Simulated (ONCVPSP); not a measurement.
# Np ONCV: all-electron and pseudo phase curves

- Element: neptunium (Np)
- Generator: ONCVPSP 4.0.1
- Type: optimised norm-conserving Vanderbilt (ONCV)
- Functional: PW91
- Relativity: fully relativistic
- Frozen core: [Xe] 4f14 5d10
- Valence charge: 15
- Reference configuration: 5f4 6s2 6p6 6d1 (charge +2)
- Partial waves: 6s: rc 2.45 bohr, ncon 4, nbas 9, qcut 3.7 1/bohr, 2 projectors, debl 3.5 Ha; 6p: rc 2.90 bohr, ncon 5, nbas 9, qcut 5.7 1/bohr, 2 projectors, debl 3.2 Ha; 6d: rc 3.00 bohr, ncon 4, nbas 9, qcut 4.3 1/bohr, 2 projectors, debl 0.5 Ha; 5f: rc 1.10 bohr, ncon 5, nbas 8, qcut 10.1 1/bohr, local
- Local potential: the f channel
- Core correction: Teter function, fcfact 5.25, rcfact 1.7

Open shells are filled in proportion to 2j + 1.

In the s channel the program set the typed energies aside and used -2.317, 0.050 Ha. In the p channel the program set the typed energies aside and used -1.283, 0.050 Ha (j = l + 1/2; the other j can differ). In the d channel the program set the typed energies aside and used -0.517, 0.250 Ha (j = l + 1/2; the other j can differ).

The phase is arctan(r·R′/R) of the radial function R(r), unwrapped; energies in Ha, scanned from -4 to 5 Ha. A pole is an energy at which the radial function vanishes at the test radius. The pseudo phase is shifted by a multiple of π to meet the all-electron one at the reference energy, and phase errors are pseudo minus all-electron; the curves can meet again beyond the range given. Levels narrower than the energy grid can be missing from the lists of poles. Where the grid stepped over a known ghost or core level, its pole and its step of π were put in at the level’s energy.

```tsv
channel	radius (bohr)	reference energy (Ha)	poles, all-electron	poles, pseudo	unbroken range about the reference energy with phases within 0.05 rad	phase error 1 Ha above the reference energy (rad)
s	2.49	-2.32	-2.18, 2.23	-2.18, 1.36, 2.68	below 1.3	-0.002
p3/2	2.95	-1.28	-1.13, 1.91	-1.13, 1.89	below 3.1	-0.000
p1/2	2.95	-1.64	-1.57, 1.39	-3.85, -1.57, 1.38, 4.93	-3.8 to 2.7	-0.000
d5/2	3.04	-0.52	-0.06, 2.91	-0.06, 2.89	below 4.2	+0.000
d3/2	3.04	-0.54	-0.13, 2.78	-0.13, 2.79	below 4.2	+0.000
f7/2	1.12	-0.62	4.09	4.07	the whole range	-0.009
f5/2	1.12	-0.66	3.91	4.07	the whole range	+0.013
```

Note: ghosts flagged at negative energy: s at -498.6 eV, p3/2 at -154.6 eV, p1/2 at -104.6 eV, d5/2 at -7.1 eV; GHOST(+) flagged for d3/2 at 4.9 eV, s at 36.7 eV. A true bound ghost makes a file unfit for plane-wave use. The potential misses its own reference levels by up to 0.6 eV.

Phases in the d5/2 channel:

```tsv
E (Ha)	all-electron	pseudo
-3.98	1.426	1.425
-3.50	1.412	1.412
-3.02	1.394	1.394
-2.54	1.368	1.368
-2.06	1.327	1.327
-1.58	1.249	1.248
-1.10	1.009	1.009
-0.62	-0.790	-0.790
-0.14	-1.529	-1.529
0.34	-1.738	-1.738
0.82	-2.156	-2.155
1.30	-4.094	-4.090
1.78	-4.519	-4.518
2.26	-4.632	-4.633
2.74	-4.694	-4.696
3.22	-4.745	-4.748
3.70	-4.802	-4.813
4.18	-4.906	-4.958
4.66	-5.375	-6.338
```

The phases are scanned on a grid, which can step over a narrow ghost, so a range of agreement may be shorter than given.

Run time: the ONCVPSP run behind this needed 10 s on one thread (processor not recorded).
